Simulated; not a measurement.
Total energies of BMe2(k2-BH4) (C₂H₁₀B₂) from the program at PBE0-D4/def2-TZVP, gas phase (1 Eh = 27.2114 eV = 2625.5 kJ/mol). The reference geometry is relaxed at PBE0-D4/def2-SVP.

| state | geometry | energy (Eh) |
| --- | --- | --- |
| charge 0 singlet | reference | -131.80312 |
| charge 1 doublet | reference | -131.40195 |
| free B atom (doublet) | – | -24.61828 |
| free C atom (triplet) | – | -37.80537 |
| free H atom (doublet) | – | -0.50104 |

Question: Work out the vertical ionisation energy to the doublet.

Answer: E(charge 1 doublet) − E(charge 0 singlet) = -131.40195 − (-131.80312) = 0.40117 Eh = 10.92 eV. For comparison, −ε of the highest occupied level is 8.86 eV at this level, 2.06 eV less.

Question: What is the binding energy per atom against free atoms?

Answer: Atoms: 2 × (-24.61828) + 2 × (-37.80537) + 10 × (-0.50104) = -129.85770 Eh. Binding: -129.85770 − (-131.80312) = 1.94542 Eh = 52.94 eV, or 3.78 eV for each of 14 atoms (no zero-point energy, no counterpoise term).

Of two timed runs behind this (PBE0-D4/def2-TZVP single point; inputs of 14 atoms), the shorter took 3 s of wall time and the longer 3.2 s, on 4 threads of AMD EPYC 7R43. The hosts were shared, so the times are rough. The program was a development build.
